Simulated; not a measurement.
Neutral seaborgium, 106 electrons, occupied as [Rn] 5f14 6d4 7s2.

Calculated with a radial shooting solver on a logarithmic mesh with Libxc functionals: scalar-relativistic Kohn-Sham, r2SCAN, spin-unpolarised, spherical densities, finite nucleus; meta-GGA in the generalised Kohn-Sham scheme; Fermi nuclear charge, rms radius 5.97 fm (estimated from 0.836 A^(1/3) + 0.57 fm).

Energy parts (eV):
total: -1100957.26
kinetic: 1394896.18
electron-nucleus: -2878505.16
Hartree: 399359.55
exchange-correlation: -16707.82

Orbitals (lengths in bohr, moments of r in powers of bohr; <r^-3> diverges for s and p1/2; r(max) is where P^2 peaks; r(90%) holds 90 % of the orbital's charge):
\begin{tabular}{lrrrrrr}
orbital & occ. & eigenvalue (eV) & r(90%) & r(max) & <r^-3> & <r^4> \\ \hline
1s & 2 & -165870.4 & 0.0205 & 0.006074 & - & 8.802e-08 \\
2s & 2 & -32920.64 & 0.0718 & 0.03812 & - & 0.00001112 \\
2p & 6 & -25656.10 & 0.0734 & 0.03432 & 89280 & 0.00001217 \\
3s & 2 & -8696.790 & 0.174 & 0.1093 & - & 0.0003922 \\
3p & 6 & -6735.982 & 0.189 & 0.1160 & 22980 & 0.0005381 \\
3d & 10 & -5398.040 & 0.179 & 0.09582 & 2177 & 0.0004281 \\
4s & 2 & -2408.647 & 0.361 & 0.2424 & - & 0.007422 \\
4p & 6 & -1771.083 & 0.402 & 0.2664 & 6507 & 0.01133 \\
4d & 10 & -1258.800 & 0.425 & 0.2690 & 577.3 & 0.01386 \\
4f & 14 & -762.1848 & 0.421 & 0.2286 & 134.4 & 0.01326 \\
5s & 2 & -585.0471 & 0.714 & 0.4887 & - & 0.1153 \\
5p & 6 & -378.2820 & 0.822 & 0.5522 & 1742 & 0.2017 \\
5d & 10 & -197.0009 & 0.957 & 0.6104 & 133.8 & 0.3669 \\
6s & 2 & -92.2233 & 1.54 & 1.001 & - & 2.467 \\
6p & 6 & -41.4448 & 1.98 & 1.218 & 291.4 & 6.778 \\
5f & 14 & -30.3591 & 1.33 & 0.7019 & 19.80 & 1.459 \\
7s & 2 & -7.0417 & 4.41 & 2.546 & - & 163.0 \\
6d & 4 & -3.6857 & 3.74 & 1.728 & 9.029 & 90.84 \\
\end{tabular}

The highest occupied level is 6d at -3.686 eV. The electron density at the nucleus is 2.34e+07 e/bohr^3 (large components only). Summed over all electrons, <r^2> = 85.68 bohr^2, which gives a Langevin (diamagnetic) susceptibility term of -67.9 x 10^-6 cm^3/mol.

Cost: the run behind this needed 0.12 s on one thread (processor not recorded).
